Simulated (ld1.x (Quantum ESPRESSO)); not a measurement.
# Scattering properties, PAW potential for Fe (Z = 26)

- Element: iron
- Generator: ld1.x (Quantum ESPRESSO) 7.5
- Type: PAW
- Functional: PBE
- Relativity: scalar-relativistic
- Frozen core: [Ne]
- Valence charge: 16
- Reference configuration: 3s2 3p6 3d6 4s2 4p0
- Partial waves: 3s (bound): rcut 1.25, rcutus 1.60 bohr; 4s (bound): rcut 1.25, rcutus 1.60 bohr; 3p (bound): rcut 1.35, rcutus 1.45 bohr; 4p (bound, empty): rcut 1.35, rcutus 1.45 bohr; 3d (bound): rcut 0.95, rcutus 1.10 bohr; 3d channel at 1.1 Ry: rcut 0.95, rcutus 1.10 bohr; 4f channel at 0.35 Ry: rcut 1.30, rcutus 1.65 bohr; 4f channel at 0.85 Ry: rcut 1.30, rcutus 1.65 bohr
- Local potential: all-electron potential smoothed inside 0.85 bohr (lloc = -2)
- Core correction: Bessel-smoothed model core, default radius (core density twice the valence density)
- Augmentation charge: PSQ, inside the norm-conserving radii

The phase is arctan(r·u′/u) with u = r·R(r), unwrapped; energies in Ry, scanned from -9 to 5 Ry. A pole is an energy at which the radial function vanishes at the test radius. The pseudo phase is shifted by a multiple of π to meet the all-electron one at the reference energy, and phase errors are pseudo minus all-electron; the curves can meet again beyond the range given. Levels narrower than the energy grid can be missing from the lists of poles.

```csv
channel,radius (bohr),reference energy (Ry),"poles, all-electron","poles, pseudo",unbroken range about the reference energy with phases within 0.05 rad,phase error 1 Ry above the reference energy (rad)
s,1.80,-0.39,-6.74,-6.74,the whole range,+0.002
p,1.80,-0.10,-4.13,"-7.52, -4.14",-7.1 to 2.1,-0.003
d,1.80,-0.55,0.10,0.10,the whole range,+0.000
f,1.80,0.35,none,none,the whole range,-0.000
```

The ghost test of this file was not conclusive. Its overlap operator is not positive definite in a basis up to 400 Ry (lowest eigenvalue p -0.73, f -17.22), so the file is unfit for use: the generalised eigenproblem breaks down once the basis is large enough, and its test numbers describe a broken file.

Phases in the s channel:

```csv
E (Ry),all-electron,pseudo
-9.00,1.341,1.342
-8.76,1.333,1.334
-8.52,1.323,1.324
-8.28,1.310,1.311
-8.04,1.293,1.293
-7.80,1.266,1.266
-7.56,1.216,1.217
-7.32,1.087,1.088
-7.08,0.086,0.088
-6.84,-1.473,-1.473
-6.60,-1.642,-1.642
-6.36,-1.700,-1.700
-6.12,-1.732,-1.731
-5.88,-1.752,-1.752
-5.64,-1.768,-1.768
-5.40,-1.782,-1.781
-5.16,-1.794,-1.793
-4.92,-1.805,-1.804
-4.68,-1.816,-1.815
-4.44,-1.827,-1.826
-4.20,-1.838,-1.837
-3.96,-1.849,-1.848
-3.72,-1.861,-1.860
-3.48,-1.874,-1.873
-3.24,-1.887,-1.887
-3.00,-1.902,-1.902
-2.76,-1.919,-1.918
-2.52,-1.937,-1.936
-2.28,-1.957,-1.956
-2.04,-1.980,-1.979
-1.80,-2.006,-2.005
-1.56,-2.036,-2.035
-1.32,-2.071,-2.070
-1.08,-2.112,-2.112
-0.84,-2.161,-2.161
-0.60,-2.221,-2.221
-0.36,-2.295,-2.295
-0.12,-2.387,-2.387
0.12,-2.504,-2.504
0.36,-2.652,-2.651
0.60,-2.836,-2.834
0.84,-3.055,-3.051
1.08,-3.295,-3.289
1.32,-3.530,-3.522
1.56,-3.738,-3.729
1.80,-3.910,-3.900
2.04,-4.047,-4.037
2.28,-4.155,-4.145
2.52,-4.241,-4.231
2.76,-4.310,-4.300
3.00,-4.366,-4.356
3.24,-4.413,-4.403
3.48,-4.452,-4.442
3.72,-4.485,-4.475
3.96,-4.514,-4.504
4.20,-4.539,-4.529
4.44,-4.561,-4.551
4.68,-4.581,-4.570
4.92,-4.599,-4.588
```

Timing: the calculation behind this needed 1.4 s of wall time on one thread (processor not recorded).
